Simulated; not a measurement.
Computed with PBE-D3(BJ)/def2-SVP. All species are isolated molecules in the gas phase.

Reference species: cubic cage (HSiO1.5)7(methylSiO1.5) (neutral, multiplicity 1).

```yaml
HOMO–LUMO gap: 6.83 eV
dipole_moment: 1.25 D
HOMO: -7.09 eV
```

After one change: the HOMO–LUMO gap falls by 0.24 eV; the dipole moment decreases by 0.20 D; the HOMO goes up by 0.20 eV.

Task: Which change was made? The new species is one of these.
A) cubic cage (HSiO1.5)7(vinylSiO1.5)
B) cubic cage (HSiO1.5)7(phenylSiO1.5)
C) cubic cage (HSiO1.5)7(trifluoromethylSiO1.5)
D) cubic cage (HSiO1.5)7(tert-butylSiO1.5)

Result: D, cubic cage (HSiO1.5)7(tert-butylSiO1.5)
